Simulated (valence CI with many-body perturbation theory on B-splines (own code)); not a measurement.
## Valence orbitals of Es85+

Level of theory: valence CI with perturbative core correlation (CI+MBPT): four valence electrons over a frozen Dirac-Fock core [Ne], a basis of 11 s, 11 p, 9 d, 7 f, 5 g, 2 h, 1 i functions for each j, with the one-electron correlation potential Σ1 (screened to all orders), the two-electron term Σ2, the three-electron term Σ3, Breit, model QED; selected single and double excitations, second order for the rest (own B-spline code, finite nucleus).

No measured spectrum was set against this ion. As an estimate, large intervals hold to a few tenths of a per cent, small ones and those within an open d or f shell to about a per cent.

These are the spectroscopic orbitals of the CI (the correlating ones are not listed), shaped by the core and the other valence electrons. h is the expectation value of the core's Dirac-Fock operator, without the valence repulsion; Σ1 is computed up to l = 3 at one energy for each symmetry, that of its lowest orbital but kept below the first core excitation, so for empty shells it is not the orbital's own correlation shift; Breit and QED include the response of the core.

```tsv
Orbital	h (hartree)	Σ1 (cm⁻¹)	Breit (cm⁻¹)	QED (cm⁻¹)	⟨r⟩ (bohr)
3s1/2	-539.89	-8973	146534	130179	0.1234
4s1/2	-290.12	-3010	55542	51629	0.2320
5s1/2	-180.29	-1379	26098	25121	0.3760
6s1/2	-122.68	-751	14480	14069	0.5546
3p1/2	-530.31	-12198	247216	24866	0.1145
4p1/2	-286.2	-4066	93961	9771	0.2244
5p1/2	-178.35	-1878	43952	4786	0.3694
6p1/2	-121.58	-1027	24456	2689	0.5491
3p3/2	-472.05	-8359	107492	27377	0.1308
4p3/2	-262.4	-3039	42732	11201	0.2464
5p3/2	-166.45	-1457	24877	5621	0.3971
6p3/2	-114.81	-814	14123	3211	0.5824
3d3/2	-461.97	-11256	100089	-1349	0.1106
4d3/2	-258.55	-3311	37502	-76.7	0.2277
5d3/2	-164.56	-1498	18042	55.9	0.3797
3d5/2	-449.95	-8567	47189	4275	0.1153
4d5/2	-253.38	-2489	17086	2176	0.2335
5d5/2	-161.9	-1129	8572	1185	0.3868
4f5/2	-251.47	-2564	3741	-715	0.2019
5f5/2	-160.95	-1259	2582	-361	0.3559
4f7/2	-249.21	-2283	1327	492	0.2048
5f7/2	-159.78	-1109	901	258	0.3593
5g7/2	-159.61		87.3	-200	0.3147
5g9/2	-158.94		24.6	154	0.3169
```

Among the shells of the start configuration 3s2 3p2, Σ1 is largest in size for 3p1/2, where it is 0.010 % of h.

Lowest root of each symmetry, sizes in configuration state functions:

```tsv
J	Parity	Roots	Reference	Variational	Second order	Change by selected CI (cm⁻¹)	Change by second order (cm⁻¹)
0	even	8	34	15687	22251	-20727	0
1	even	11	65	39474	63423	-17285	-4
2	even	16	89	39994	89515	-18140	-34
3	even	10	64	39997	85509	-22732	-34
4	even	6	44	39990	145106	-19652	-39
5	even	2	17	22876	75492	-18131	-14
0	odd	5	30	13906	14620	-15651	-2
1	odd	10	79	38277	59641	-20152	-3
2	odd	11	96	39999	73117	-17151	-16
3	odd	7	83	39997	104053	-21710	-24
4	odd	2	54	32605	86623	-16673	-9
5	odd	1	26	19708	78797	-24369	-19
```

Timing: the run behind this took 3.5 min of wall time on one thread of Arm Neoverse V1. The host was shared with other jobs, which can slow a run.
